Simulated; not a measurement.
def2 core potentials replace the inner electrons of Sn.

B3LYP has the VWN-RPA correlation part, as in Gaussian. 

Z-matrix (Å, degrees):
```
Sn
C 1 2.1203
C 2 1.3337 1 121.23
H 2 1.0959 3 121.15 1 179.97
H 3 1.0962 2 122.45 4 179.99
H 3 1.0964 5 116.23 2 180.00
S 1 2.4214 2 105.28 4 179.57
Sn 7 2.4163 1 103.74 2 179.99
H 8 1.7057 7 106.53 1 179.93
S 8 2.4170 9 106.61 7 -119.99
S 8 2.4170 9 106.59 7 120.06
Sn 10 2.4189 8 103.87 9 -179.74
H 12 1.7058 10 106.43 8 179.88
S 12 2.4142 13 106.96 10 -119.99
S 12 2.4180 13 106.57 10 119.68
Sn 15 2.4179 12 103.63 13 179.97
H 16 1.7058 15 106.54 12 -179.96
S 16 2.4145 17 106.95 11 119.88
```
Charge 0, multiplicity 1.

Q: Estimate the HOMO, total energy, dipole moment, LUMO and HOMO–LUMO gap that B3LYP-D3(BJ)/def2-SVP // PBE0-D3(BJ)/def2-SVP returns for this input.

A: 
* **HOMO**: -7.07 eV
* **total energy**: -90508.15 eV
* **dipole moment**: 1.43 D
* **LUMO**: -2.10 eV
* **HOMO–LUMO gap**: 4.97 eV
